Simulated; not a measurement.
Computed with an electronic-structure code on PBE0-D4/def2-TZVP structures; ΔE is electronic, products minus reactants. CCSD(T)/CBS adds triple-zeta CCSD(T) − MP2 to the extrapolated MP2 energy (def2 sets, frozen cores). Functionals use def2-TZVPP. B3LYP here is the variant with VWN-RPA as its local correlation; programs differ in this. One conformer a species, not always the lowest.

Consider the cleavage of the Si–Si bond: `N[Si](N)([SiH3])[SiH3]` + `C[SiH](O)O` → `C[SiH](O)O[SiH3]` + `N[SiH](N)[SiH3]`.

`N[Si](N)([SiH3])[SiH3]`:

```xyz
15

N     0.693   -1.611    0.940
Si    0.218   -0.072    0.336
N     0.842    1.109    1.422
Si    1.090    0.519   -1.772
Si   -2.130   -0.178    0.171
H     0.158   -2.435    0.718
H     1.670   -1.827    1.064
H     1.027    2.046    1.107
H     0.577    1.091    2.395
H     2.558    0.266   -1.845
H     0.860    1.960   -2.087
H     0.432   -0.288   -2.838
H    -2.582   -1.395   -0.566
H    -2.771   -0.198    1.518
H    -2.643    1.013   -0.563
```

`C[SiH](O)O`:

Z-matrix (Å, degrees):
```
C
Si 1 1.852
H 1 1.093 2 111.0
H 1 1.093 2 110.6 3 119.4
H 1 1.092 2 110.8 3 -120.4
O 2 1.647 1 105.2 3 -58.4
O 2 1.646 1 112.8 3 64.2
H 2 1.484 1 113.0 3 -179.4
H 6 0.958 2 117.2 1 -175.7
H 7 0.958 2 117.6 1 -54.3
```

`C[SiH](O)O[SiH3]`:

```xyz
13

C    -1.870    0.417    0.168
Si   -0.477   -0.716    0.607
O     0.079   -0.217    2.072
O     0.707   -0.657   -0.522
Si    1.797    0.310   -1.262
H    -2.671    0.346    0.907
H    -2.283    0.164   -0.811
H    -1.529    1.455    0.138
H    -0.886   -2.141    0.672
H     0.730   -0.763    2.514
H     1.223    1.661   -1.503
H     2.165   -0.306   -2.560
H     3.015    0.449   -0.421
```

`N[SiH](N)[SiH3]`:

Z-matrix (Å, degrees):
```
Si
N 1 1.715
Si 1 2.353 2 105.3
N 1 1.717 2 107.8 3 124.4
H 1 1.496 2 116.7 3 -120.4
H 2 1.006 1 121.1 3 31.9
H 2 1.008 1 120.6 3 -178.7
H 3 1.490 1 110.5 2 -170.0
H 3 1.492 1 112.4 2 -49.8
H 3 1.491 1 110.9 2 70.5
H 4 1.006 1 120.0 2 149.1
H 4 1.007 1 121.2 2 -62.6
```

Problem. Is it downhill or uphill in electronic energy at CCSD(T)/CBS, and by how much? (An estimate is asked.)

Solution. Computed: Downhill: ΔE = -107.8 kJ/mol.

Problem. What do these levels give: PBE0-D4, ωB97M-V, PBE, B3LYP, MP2/def2-TZVPP, SCS-MP2/def2-QZVPP? (Estimate.)

Solution. The calculation gave: PBE0-D4 -89.0, ωB97M-V -109.8, PBE -80.7, B3LYP -110.6, MP2/def2-TZVPP -114.1, SCS-MP2/def2-QZVPP -121.3 kJ/mol.

Largest T1 diagnostic among the species: 0.013.

From PBE to PBE0 (25 % exact exchange), in def2-TZVPP and without D4, ΔE moves by −10.4 kJ/mol. The D4 term adds +3.7 kJ/mol with B3LYP and +2.1 kJ/mol with PBE0; it sums over pairs of atoms, weighted by their polarisabilities, and B3LYP, whose exchange is more repulsive, gets the larger term. In def2-TZVPP, CCSD(T) changes the Hartree–Fock value by +33.6 kJ/mol (the triples alone add +5.2 kJ/mol) and MP2 changes it by +27.5 kJ/mol.

Wall times of runs on species here (10 to 15 atoms): PBE0-D4/def2-TZVPP single point (4 runs), 1.9 to 5.5 s each on 2 to 4 threads, plus one NVIDIA H100 GPU for 2 of the runs; wB97M-V/def2-TZVPP single point (4 runs), 6.5 to 14 s each on 2 to 4 threads, plus one NVIDIA H100 GPU for 2 of the runs; B97M-V/def2-TZVPP single point (2 runs), 6 to 10 s each on 2 to 4 threads; CCSD(T)/def2-TZVPP single point (4 runs), 6.5 s to 2.3 min each on 2 to 4 threads, plus one NVIDIA H100 GPU for 2 of the runs; PBE0-D4/def2-TZVP relaxation (4 runs), 21 to 54 s each on 2 to 4 threads, plus one NVIDIA H100 GPU for 2 of the runs; PBE0-D4/def2-TZVP vibrational analysis (2 runs), 1.9 to 2.1 min each on 2 to 4 threads. The processor was AMD EPYC 7R13 (where recorded). Some hosts and some GPUs were shared, so the times are rough. The program was a development build.
